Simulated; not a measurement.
Reactions of FH$_{4}$N$_{2}$OTa, SMILES `[NH2][Ta]([NH2])(=[O])[F]`.

Gas-phase electronic energies from the program, PBE0-D4/def2-TZVP geometries. CCSD(T)/CBS is the MP2 limit (def2-TZVPP, def2-QZVPP) plus CCSD(T) − MP2 in def2-TZVPP, frozen cores. This one scheme is used for every species. DFT in def2-TZVPP. B3LYP here is the variant with VWN-RPA as its local correlation; programs differ in this. Elements past krypton have def2 core potentials. For Se, Ta outer-core shells are correlated without core-valence functions, which leaves a few kJ/mol of doubt a bond. Scalar relativity is left out up to krypton. Each species was taken in one conformer, which may not be the lowest.

| reaction | B3LYP-D4 (kJ/mol) | ωB97M-V (kJ/mol) | CCSD/CBS(def2) (kJ/mol) |
| --- | --- | --- | --- |
| `[NH2][Ta]([NH2])(=[O])[F]` + HCl → `[NH2][Ta]([NH2])(=[O])[Cl]` + H–F | 9 | 10 | 2 |
| `[NH2][Ta]([NH2])(=[O])[F]` + `CCCCO` → `[NH2][Ta](=[O])([OH])[F]` + `CCCCN` | -57 | -59 | -57 |
| `[NH2][Ta]([NH2])(=[O])[F]` + `OC(F)=[Se]` → `[NH2][Ta](=[O])([OH])[F]` + `NC(F)=[Se]` | -80 | -77 | -77 |
| `[NH2][Ta]([NH2])(=[O])[F]` + H₂O → `[NH2][Ta]([NH2])(=[O])[OH]` + H–F | 43 | 43 | 38 |
| `[NH2][Ta]([NH2])(=[O])[F]` + NH₃ → `[NH2][Ta]([NH2])([NH2])=[O]` + H–F | 102 | 102 | 93 |
| `[NH2][Ta]([NH2])(=[O])[F]` + H₂O → `[NH2][Ta](=[O])([OH])[F]` + NH₃ | -52 | -52 | -47 |
| `[NH2][Ta]([NH2])(=[O])[F]` + CH₄ → `[CH3][Ta]([NH2])(=[O])[F]` + NH₃ | 107 | 103 | 102 |

(1) Give the CCSD(T)/CBS values in the same order. (Best estimate.)

Largest T1 diagnostic: 0.020, for `[NH2][Ta](=[O])([OH])[F]`.

## Answers

(1) Computed: -2, -57, -74, 38, 91, -46, 101 kJ/mol.

Wall times of runs on species here (2 to 15 atoms): CCSD(T)/def2-QZVPP single point (5 runs), 0.75 to 10 s each on 2 threads; PBE0-D4/def2-TZVP vibrational analysis (14 runs), 0.8 s to 3.8 min each on 2 to 4 threads, plus one NVIDIA H100 GPU for one of the runs. They ran on various AMD EPYC and Arm Neoverse processors (where recorded). Some hosts and some GPUs were shared, so the times are rough. The program was a development build.
